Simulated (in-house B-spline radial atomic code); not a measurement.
# BLYP excitations of Ra

Method: BLYP. Computed with a B-spline radial code for spherical atoms: linear response of the closed shell [Rn] 7s2 with the functional's adiabatic kernel; scalar-relativistic (spin-free one-electron X2C), finite nucleus, no spin-orbit coupling, no double excitations, S, P, D and F terms only; shells from n = 5 respond.

Spin-orbit coupling is strong here, so these LS terms don't match observed levels.

Command:
```bash
python run_td.py task.json out
```
Settings (radii: box in bohr, nucleus in fm):
```
Z                        88
electrons                88
configuration            [Rn] 7s2
hamiltonian              x2c
method                   b88,lyp
box_radius               75
rms_radius               5.7211
intervals                76
```

Time taken, with all properties: 2.5 s on 1 thread of Arm Neoverse N1, with other jobs on the host.

The lowest states, in the order of their Tamm-Dancoff energies; the method's threshold (minus the highest occupied level) is 3.121 eV. Labels give the largest channel, * marks a mixed state, and oscillator strengths are full-response dipole values. Measured ¹D terms are left out, since they can mix with doubly excited terms. Semilocal kernels can invert the small singlet-triplet splittings of Rydberg terms. Energies in eV:

```tsv
state	full response	Tamm-Dancoff	oscillator strength	measured (J-weighted term)
7s → 6d 3D	?	?	-	?
7s → 7p 3P	1.967	1.990	-	1.908
7s → 6d 1D	2.144	2.169	-	-
7s → 7p 1P	?	?	?	?
7s → 8s 3S	2.959	2.960	-	3.317
7s → 8s 1S	3.007	3.012	-	-
```

(1) Where does 7s → 6d 3D lie?

(2) Where does 7s → 7p 1P lie?

(3) How large is the singlet-triplet splitting of 7s → 6d (D terms) in Tamm-Dancoff?

(4) What polarisabilities and dispersion coefficient does the method give?

Answers

(1) At 1.515 eV in full response, 1.578 eV in Tamm-Dancoff; measured 1.769 eV.

(2) At 2.617 eV in full response, 2.699 eV in Tamm-Dancoff, oscillator strength 1.73; measured 2.568 eV.

(3) 0.591 eV, from the unrounded values.

(4) Dipole 228.9 bohr³, quadrupole 7987 bohr⁵, C6 4411 hartree·bohr⁶ for two such species. Recommended dipole value: 246 ± 4 bohr³ (Schwerdtfeger and Nagle, table of static dipole polarizabilities (2023 update)), which includes relativity and correlation.
